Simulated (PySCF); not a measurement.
PySCF 2.14 output of a UHF calculation on a single atom or ion in cc-pVDZ-X2C (9s8p6d4f1g, 100 functions), with the spin-free X2C one-electron Hamiltonian (Gaussian nucleus):

```
SCF conv_tol = 1e-09
number electrons alpha = 51  beta = 47
cycle= 1 E= -34717.4671376793  delta_E= -0.00704  |g|= 0.0246  |ddm|= 0.0459
cycle= 2 E= -34717.4672145037  delta_E= -7.68e-05  |g|= 0.00348  |ddm|= 0.00822
cycle= 3 E= -34717.4672193274  delta_E= -4.82e-06  |g|= 0.00174  |ddm|= 0.00485
cycle= 4 E= -34717.4672202465  delta_E= -9.19e-07  |g|= 0.000661  |ddm|= 0.00219
cycle= 5 E= -34717.4672210419  delta_E= -7.95e-07  |g|= 0.000233  |ddm|= 0.00395
cycle= 6 E= -34717.4672214962  delta_E= -4.54e-07  |g|= 0.000169  |ddm|= 0.0039
cycle= 7 E= -34717.4672220064  delta_E= -5.1e-07  |g|= 6.15e-05  |ddm|= 0.00772
cycle= 8 E= -34717.4672220702  delta_E= -6.38e-08  |g|= 6.44e-06  |ddm|= 0.00361
cycle= 9 E= -34717.4672220705  delta_E= -2.18e-10  |g|= 6.28e-07  |ddm|= 0.000217
converged SCF energy = -34717.4672220705  <S^2> = 6.002095  2S+1 = 5.0008379
```

The run itself started from symmetry-adapted Hartree-Fock orbitals and held the occupation by maximum overlap, so the iterations belong to that start.

Which element, charge and spin multiplicity is this?

Fm²⁺ (fermium, charge +2), multiplicity 5; the state was [Rn] 5f11 7s1, one real determinant (an excited configuration).

⟨L²⟩ = 34.03 against 42 for a pure I term, so this real determinant mixes terms. Spin-orbit coupling, absent here, splits the open shell strongly.
